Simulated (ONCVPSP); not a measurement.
**How hard is this B (Z = 5) ONCV potential?**

```
Element                 : B (Z = 5)
Generator               : ONCVPSP 4.0.1
Type                    : optimised norm-conserving Vanderbilt (ONCV)
Functional              : revPBE
Relativity              : scalar-relativistic
Frozen core             : [He]
Valence charge          : 3
Reference configuration : 2s2 2p1
Partial waves           : 2s: rc 1.15 bohr, ncon 4, nbas 8, qcut 6.1 1/bohr, 2 projectors, debl 0.6 Ha; 2p: rc 2.40 bohr, ncon 4, nbas 9, qcut 7.2 1/bohr, 2 projectors, debl 1.3 Ha; d scattering state at 0.08 Ha: rc 2.30 bohr, ncon 4, nbas 8, qcut 4.8 1/bohr, 1 projector
Local potential         : polynomial inside 0.90 bohr (lpopt 5, dvloc0 1 Ha)
Core correction         : polynomial model core, fcfact 0.3
```

Task: For each optimised wave give the share of its norm inside rc, the residual kinetic energy above qcut (Ha) and the cutoffs (Ha) for errors of 10, 1, 0.1 and 0.01 mHa per electron.

Result:

```
         wave  norm inside rc  residual KE  10 mHa  1 mHa  0.1 mHa  0.01 mHa
           2s           0.158      3.6e-05     7.3   12.3     16.4      80.6
s projector 2           0.056      2.0e-04     5.3   10.7     30.9     153.7
           2p           0.614      3.0e-10     7.4   11.3     14.8      17.6
p projector 2           0.199      1.2e-08     9.7   13.8     17.4      20.2
d projector 1           0.005      3.3e-08     0.3    1.0      2.8       5.5
```

The occupied waves need 12 Ha and 16 Ha for 1 and 0.1 mHa. Rows with under 1 % of the norm inside rc give no meaningful cutoff.

The ONCVPSP run behind this needed 2.3 s of wall time on one thread (processor not recorded).
